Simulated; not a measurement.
Compare A (`[NH2][SnH2][CH2][SiH3]`) with its isomer B (`[CH3][SnH2][NH][SiH3]`).

Isolated molecules relaxed with PBE0-D4/def2-TZVP; ΔE leaves out vibrations. CCSD(T)/CBS adds triple-zeta CCSD(T) − MP2 to the extrapolated MP2 energy (def2 sets, frozen cores). DFT in def2-TZVPP. B3LYP here is the variant with VWN-RPA as its local correlation; programs differ in this. Elements past krypton have def2 core potentials. For Sn outer-core shells are correlated without core-valence functions, which leaves a few kJ/mol of doubt a bond. Each species was taken in one conformer, which may not be the lowest.

A:

```xyz
13

N     0.209    1.714   -1.407
Sn    1.330    0.842    0.045
C     0.330   -0.829    0.980
Si   -1.336   -1.178    0.224
H    -0.016    1.095   -2.176
H    -0.662    2.106   -1.071
H     2.755    0.309   -0.728
H     1.626    2.067    1.197
H     0.223   -0.607    2.045
H     0.978   -1.704    0.886
H    -1.198   -1.471   -1.229
H    -2.005   -2.345    0.865
H    -2.233    0.002    0.371
```

B:

```xyz
13

C     0.632   -2.035    0.025
Sn   -0.947   -0.755    0.665
N    -0.814    0.962   -0.413
Si    0.516    2.036   -0.452
H     0.513   -2.259   -1.035
H     1.588   -1.533    0.178
H     0.626   -2.966    0.593
H    -2.501   -1.376    0.314
H    -0.803   -0.378    2.330
H    -1.674    1.250   -0.855
H     1.624    1.366    0.286
H     0.984    2.335   -1.837
H     0.256    3.352    0.202
```

**Question.** Which isomer does CCSD(T)/CBS put lower? Give the gap. (An estimate is asked.)

**Answer.** The calculation gave: B, by 13.3 kcal/mol.

**Question.** Give E(B) − E(A) in kcal/mol with PBE-D4, CCSD/def2-TZVPP, HF/def2-TZVPP, B3LYP-D4, CCSD(T)/def2-TZVPP, r2SCAN-D4, ωB97M-V. (An estimate is asked.)

**Answer.** The calculation gave: PBE-D4 -10.9, CCSD/def2-TZVPP -13.6, HF/def2-TZVPP -16.7, B3LYP-D4 -13.5, CCSD(T)/def2-TZVPP -13.0, r2SCAN-D4 -12.5, ωB97M-V -12.9. None reverses the order clearly.

Largest T1 diagnostic: 0.012.

In def2-TZVPP, CCSD(T) changes the Hartree–Fock value by +3.7 kcal/mol (the triples alone add +0.6 kcal/mol) and MP2 changes it by +3.3 kcal/mol. From PBE to PBE0 (25 % exact exchange), in def2-TZVPP and without D4, E(B) − E(A) moves by −1.0 kcal/mol.

Wall-clock times of runs on species here (13 atoms): PBE-D4/def2-TZVPP single point (2 runs), 3.2 to 3.3 s each; B3LYP-D4/def2-TZVPP single point (2 runs), 6.5 to 7 s each; r2SCAN-D4/def2-TZVPP single point (2 runs), 6.5 to 7 s each; wB97M-V/def2-TZVPP single point (2 runs), 15 to 16 s each; PBE0-D4/def2-TZVP relaxation (2 runs), 98 s to 3.1 min each; CCSD(T)/def2-TZVPP single point (2 runs), 5.6 to 6 min each. They ran on 4 threads of Arm Neoverse V1 or Arm Neoverse V2. The hosts were shared, and the program was a development build.
